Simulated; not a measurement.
Removal energies from the francium ion Fr4+, [Hg] 6p3, by Delta-SCF beside the eigenvalue of the level emptied. Calculated with a radial shooting solver on a logarithmic mesh with Libxc functionals: non-relativistic Kohn-Sham, PBE, spin-polarised, spherical densities, point nucleus. Open shells are filled with parallel spins first.

removed from,final configuration,Delta-SCF (eV),-eigenvalue (eV)
6p,[Hg] 6p2,52.757,47.572
6s,[Xe] 4f14 5d10 6s1 6p3,61.988,56.525
5d,[Xe] 4f14 5d9 6s2 6p3,111.68,102.61
5p,[Kr] 4d10 4f14 5s2 5p5 5d10 6s2 6p3,184.12,174.14

Time and hardware: 5 timed runs behind this took 0.23 to 0.26 s of wall time each (median 0.24 s), on one thread (processor not recorded).
